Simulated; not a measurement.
Consider the substitution at a C–Al bond: `[SiH3][CH2][AlH][CH2]Cl` + H₂Te → `ClC[TeH]` + `[AlH2][CH2][SiH3]`.

Computed with an electronic-structure code on PBE0-D4/def2-TZVP structures; ΔE is electronic, products minus reactants. CCSD(T)/CBS adds triple-zeta CCSD(T) − MP2 to the extrapolated MP2 energy (def2 sets, frozen cores). Functionals use def2-TZVPP. B3LYP here is the variant with VWN-RPA as its local correlation; programs differ in this. def2 core potentials past Kr. For Te outer-core shells are correlated without core-valence functions, which leaves a few kJ/mol of doubt a bond. One conformer a species, not always the lowest. Close contacts that the SMILES don't draw, and that count in the energies: Cl···Al 2.48 Å in `[SiH3][CH2][AlH][CH2]Cl`.

```
             level  ΔE (eV)
           PBE0-D4     0.67
           ωB97X-V     0.64
           ωB97M-V     0.69
               PBE     0.64
            r2SCAN     0.72
             B3LYP     0.60
     HF/def2-TZVPP     0.58
CCSD(T)/def2-TZVPP     0.65
```

Problem. What does CCSD(T)/CBS give? (Estimate.)

Solution. The program gave: +0.59 eV. The listed levels differ from it by 0.08, 0.05, 0.10, 0.05, 0.13, 0.01, -0.01, 0.06 eV.

Largest T1 diagnostic among the species: 0.011.

CCSD(T)/CBS has its own doubt, a few kJ/mol and more with outer-core shells, so smaller differences from it don't rank the levels.

Wall times of runs on species here (3 to 13 atoms): PBE0-D4/def2-TZVPP single point (4 runs), 0.25 to 2.6 s each on 2 to 4 threads; PBE0-D4/def2-TZVP vibrational analysis (3 runs), 1.5 to 71 s each on 2 threads. They ran on various AMD EPYC, Arm Neoverse and Intel Xeon processors (where recorded). Some hosts were shared with other jobs. The program was a development build.
